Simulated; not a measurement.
Reactions of FHMoO$_{3}$, SMILES `[O]=[Mo](=[O])([OH])[F]`.

Calculated with an electronic-structure code (gas phase, PBE0-D4/def2-TZVP geometries, no zero-point term in ΔE). CCSD(T)/CBS is the MP2 limit (def2-TZVPP, def2-QZVPP) plus CCSD(T) − MP2 in def2-TZVPP, frozen cores. This one scheme is used for every species. Functionals use def2-TZVPP. Elements past krypton have def2 core potentials. For Mo outer-core shells are correlated without core-valence functions, which leaves a few kJ/mol of doubt a bond. Each species was taken in one conformer, which may not be the lowest.

```
                                                                      reaction  revPBE-D4 (kcal/mol)
           `[O]=[Mo](=[O])([OH])[F]` + CH₃OH → `C[O][Mo](=[O])(=[O])[F]` + H₂O                  -3.7
           `[O]=[Mo](=[O])([OH])[F]` + CH₄ → `[CH3][Mo](=[O])(=[O])[OH]` + H–F                  33.0
             `[O]=[Mo](=[O])([OH])[F]` + HCl → `[O]=[Mo](=[O])([F])[Cl]` + H₂O                  -6.4
           `[O]=[Mo](=[O])([OH])[F]` + NH₃ → `[NH2][Mo](=[O])(=[O])[OH]` + H–F                  13.4
              `[O]=[Mo](=[O])([OH])[F]` + H–F → `[O]=[Mo](=[O])([F])[F]` + H₂O                  -5.6
            `[O]=[Mo](=[O])([OH])[F]` + CH₄ → `[CH3][Mo](=[O])(=[O])[F]` + H₂O                  26.5
            `[O]=[Mo](=[O])([OH])[F]` + NH₃ → `[NH2][Mo](=[O])(=[O])[F]` + H₂O                   5.2
            `[O]=[Mo](=[O])([OH])[F]` + H₂O → `[O]=[Mo](=[O])([OH])[OH]` + H–F                   6.7
`[O]=[Mo](=[O])([OH])[F]` + dimethylamine → `C[N](C)[Mo](=[O])(=[O])[F]` + H₂O                  -1.3
            `[O]=[Mo](=[O])([OH])[F]` + HCl → `[O]=[Mo](=[O])([OH])[Cl]` + H–F                  -1.0
```

Give the CCSD(T)/CBS values in the same order. (Best estimate.)

The calculation gave: -4.4, 28.6, -7.9, 11.2, -4.4, 23.1, 4.0, 5.7, -3.3, -3.6 kcal/mol.

Largest T1 diagnostic: 0.025, for `[O]=[Mo](=[O])([OH])[OH]`.

Wall times of runs on species here (2 to 13 atoms): revPBE-D4/def2-TZVPP single point (18 runs), 0.15 to 9 s each on 2 to 4 threads, plus one NVIDIA H100 GPU for one of the runs; PBE0-D4/def2-TZVP vibrational analysis (18 runs), 0.8 s to 2.7 min each on 2 to 4 threads, plus one NVIDIA H100 GPU for one of the runs. They ran on various AMD EPYC, Arm Neoverse and Intel Xeon processors (where recorded). Some hosts and some GPUs were shared with other jobs. The program was a development build.
